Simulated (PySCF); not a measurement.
## Structure from NMR data

An unknown has the formula C7H15B. Its calculated NMR data are:

¹H NMR (500 MHz, computed): δ 5.04 (m, 1H), 4.90 (m, 1H), 2.49 (t, 2H), 1.31 (s, 3H), 1.09 (t, 2H), 0.90 (s, 6H).

¹³C{¹H} NMR (computed): δ 156.5 (C), 118.2 (CH2), 38.4 (CH2), 34.2 (CH2), 24.1 (CH3), 14.1 (CH3, 2C).

PySCF calculation with structure optimised with PBE0-D3(BJ)/def2-SVP and σ from GIAO-PBE0/pcSseg-1; one conformer, non-relativistic, gas phase, one averaged value for each set of equivalent atoms.

δ = σ(ref) − σ, references computed at the same level: ¹H, ¹³C against TMS.

Choose the structure that fits.
A. C=C(C)CCB(C)C
B. CC(C)(C)BC1CC1
C. CB(C)CC=C(C)C
D. C[C@@H]1BCCC[C@@H]1C
E. CCCBC1CCC1
F. C=CCB(C)CCC

## Answers

A. 

- 6 carbon signals for 7 carbons: some carbons are equivalent by symmetry or fast rotation.
- Carbon types of the structure: 1 × C, 3 × CH2, 3 × CH3, which accounts for all hydrogens.
- δC 156.5: fully substituted alkene carbon; as expected for a trigonal carbon in a double bond.
- δC 118.2: terminal =CH2 carbon; an sp2 carbon of a C=C bond.
- δC 38.4: allylic sp3 CH2; a saturated carbon with 2 carbon neighbours and no heteroatom attached.
- δC 24.1: allylic methyl carbon; a saturated carbon with 1 carbon neighbour and no heteroatom attached.
- δH 2.49: hydrogen on an allylic sp3 CH2; allylic position.

The others: CCCBC1CCC1 would give 9 signals for carbon-bound and other non-exchanging H, not 6; CB(C)CC=C(C)C would give 5 signals for carbon-bound and other non-exchanging H, not 6; C=CCB(C)CCC would give 7 carbon signals, not 6; CC(C)(C)BC1CC1 would give 4 carbon signals, not 6; C[C@@H]1BCCC[C@@H]1C would give 7 carbon signals, not 6.

A carbon bonded to boron is broadened by the quadrupolar boron nucleus and is often missing from a measured spectrum. Shifts are as computed. Against solution values, carbons near 30 ppm lie about +2 ppm off and those near 130 ppm about +5 ppm. Of 1309 compounds with measured shifts, 239 miss one by over three times the rms of a fit or turn the order of signals round; such compounds aren't used in these exercises. No couplings were computed; multiplicities are counted from neighbouring protons, with m where these are inequivalent, close in shift, in a saturated or five-membered ring or joined by F or P, and br s for small geminal =CH2 splittings.

Cost: 6 timed runs behind this (PBE0/pcSseg-1 NMR shielding; inputs of 23 atoms) needed 38 s to 2.5 min of wall time each (median 75 s), on one thread of various Arm Neoverse and Intel Xeon processors. The hosts were shared with other jobs.
